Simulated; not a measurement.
Results of a calculation; reference values are marked as such.
Ds I, configuration [Rn] 5f14 6d9 7s1 (a chosen configuration; the ground configuration is not known).

Code: a radial shooting solver on a logarithmic mesh with Libxc functionals. Model: scalar-relativistic Kohn-Sham, exchange-only r2SCAN, spin-unpolarised, spherical densities, finite nucleus; meta-GGA in the generalised Kohn-Sham scheme; Fermi nuclear charge, rms radius 6.05 fm (estimated from 0.836 A^(1/3) + 0.57 fm).

Energy parts (hartree):
total: -44672.7494
kinetic: 58218.9135
electron-nucleus: -118262.4704
Hartree: 16022.2355
exchange: -651.4280

Orbitals (lengths in bohr, moments of r in powers of bohr; <r^-3> diverges for s and p1/2; r(max) is where P^2 peaks; r(90%) holds 90 % of the orbital's charge):
orbital  occ.  eigenvalue (hartree)      <r^2>  <r^-3>  r(90%)    r(max)
1s          2             -6728.896  0.0001500       -  0.0193  0.005533
2s          2             -1359.005   0.002184       -  0.0674   0.03554
2p          6             -1034.305   0.002233  106500  0.0700   0.03264
3s          2             -362.8560    0.01417       -   0.164    0.1026
3p          6             -275.7872    0.01679   27850   0.180    0.1105
3d         10             -220.6672    0.01432    2504   0.171   0.09155
4s          2             -102.6720    0.06340       -   0.339    0.2274
4p          6             -74.41790    0.07934    8030   0.381    0.2528
4d         10             -53.33202    0.08570   679.7   0.402    0.2556
4f         14             -33.48086    0.07807   158.8   0.396    0.2162
5s          2             -25.93986     0.2487       -   0.663    0.4559
5p          6             -16.67630     0.3303    2222   0.768    0.5191
5d         10              -9.05519     0.4268   165.9   0.885    0.5714
6s          2              -4.36389      1.073       -    1.38    0.9143
5f         14              -2.03520     0.6612   27.29    1.14    0.6385
6p          6              -1.95003      1.713   413.1    1.77     1.111
7s          1              -0.26038      8.168       -    3.97     2.232
6d          9              -0.17736      4.511   15.08    3.04     1.488

The highest occupied level is 6d at -4.826 eV. Summed over all electrons, <r^2> = 80.03 bohr^2, which gives a Langevin (diamagnetic) susceptibility term of -63.4 x 10^-6 cm^3/mol. The density falls to 0.001 e/bohr^3 at r = 4.46 bohr.

Time and hardware: the run behind this needed 0.16 s on one thread (processor not recorded).
